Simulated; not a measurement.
Abstraction of H: C2H7InO2 + Sn(NH2)3 → C2H6InO2 + SnH(NH2)3

Species: C2H7InO2 `C[O][InH][O]C`, singlet; Sn(NH2)3, doublet; C2H6InO2 `C[O][In][O]C`, doublet; SnH(NH2)3, singlet. A radical takes H: the energy is the difference in strength between the In–H bond broken and the Sn–H bond made.

Shapes, held fixed at every level: PBE0-D4/def2-TZVP. Flexible molecules stand in one conformer, not always the lowest. Programs: an electronic-structure code. Electronic energies: no zero-point or thermal term.

Question: Estimate ΔE of this reaction.

Answer: The highest level, CCSD(T)/def2-TZVPP, gives ΔE = -9.6 kJ/mol; the levels span -11.2 to -0.5. The column of differences is taken from that level and isn't an error. No measured value is set beside it here. Open shells run unrestricted. For atoms past krypton def2 sets carry core potentials with scalar relativity. Outer-core shells of In, Sn are correlated, in sets that cover them unevenly.

```tsv
level	kind	ΔE (kJ/mol)	less CCSD(T)/def2-TZVPP
MP2/def2-TZVPP	perturbation theory	-11.2	-1.6
PBE-D4/def2-TZVPP	GGA	-1.5	+8.1
r2SCAN-D4/def2-TZVPP	meta-GGA	-0.5	+9.1
B3LYP-D4/def2-TZVPP	global hybrid	-5.1	+4.5
wB97M-V/def2-TZVPP	range-separated hybrid	-2.9	+6.7
wB97X-V/def2-TZVPP	range-separated hybrid	-6.2	+3.4
CCSD(T)/def2-TZVPP	coupled cluster or CI	-9.6	0.0
```

Run times: 27 timed runs behind this (inputs of 10 to 12 atoms) took 2.4 s to 6.9 min of wall time each (median 7.5 s), on 2 to 4 threads of various AMD EPYC, Arm Neoverse and Intel Xeon processors (where recorded), plus one NVIDIA H100 GPU for 8 of the runs. Some hosts and some GPUs were shared, so the times are rough. The program was a development build.
